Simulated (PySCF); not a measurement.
A side-by-side comparison of computed properties.

First species: C₄H₇N₃.
SMILES: `CCn1nccn1`

Second species: C4H7N3.
Bonds: C1–C2, C2–C3, C3–C4 (aromatic), C4–N5 (aromatic), N5–N6 (aromatic), N6–N7 (aromatic), C3–N7 (aromatic). Hydrogens: H8, H9, H10 on C1; H11, H12 on C2; H13 on C4; H14 on N6.

Levels: PBE0/def2-SVPD for dipole moment, HOMO energy, LUMO energy, HOMO–LUMO gap, static isotropic polarisability and electronic spatial extent ⟨r²⟩ about the centre of nuclear charge; TDDFT PBE0/def2-SVPD for lowest singlet excitation; TDA PBE0/def2-SVPD for lowest triplet excitation (Tamm–Dancoff); GFN2-xTB for rotational constant A and rotational constant C. Geometries: GFN2-xTB. Each structure is a single optimised conformer of the isolated species, non-relativistic unless stated; the electronic structure was computed with PySCF and density fitting.

Dipoles, sizes and rotational constants follow the conformer. The torsions of the flexible species, by atom-mapped SMILES:
- `[CH3:1][CH2:2][n:3]1[n:4][cH:5][cH:6][n:7]1`: C1–C2–N3–N4 -89°
- `[CH3:1][CH2:2][c:3]1[cH:4][n:5][nH:6][n:7]1`: C1–C2–C3–C4 -84°

Q: Which of the two has the higher T1 energy, and by how much?

A: The first: 4.99 eV against 4.91 eV, a difference of 0.08 eV.

Q: Which of the two has the higher ⟨r²⟩, and by how much?

A: The second: 746 bohr² against 707 bohr², a difference of 39 bohr².

Q: Which has the higher rotational constant A?

A: The second: 7.069 GHz against 7.043 GHz, a difference of 0.026 GHz.

Q: Which has the higher static isotropic polarisability?

A: The first: 66.2 au against 65.6 au, a difference of 0.6 au.

Q: Which has the higher rotational constant C?

A: The first: 1.850 GHz against 1.706 GHz, a difference of 0.144 GHz.

On the first: S1 lies 1.12 eV below the HOMO–LUMO gap. The principal polarisabilities are 50.0, 63.7 and 84.8 au; their mean is the isotropic value.

On the second: The vertical singlet–triplet gap S1 − T1 is 1.49 eV (TDDFT singlet less Tamm–Dancoff triplet; S1: HOMO−2→LUMO, weight 0.96; T1: HOMO→LUMO, weight 0.76). S1 lies 1.12 eV below the HOMO–LUMO gap; its leading configuration is HOMO−2→LUMO, weight 0.96.

Timing: of two timed runs behind this (TDDFT PBE0/def2-SVPD; inputs of 14 atoms), the shorter took 18 s of wall time and the longer 72 s, on one thread (processor not recorded).
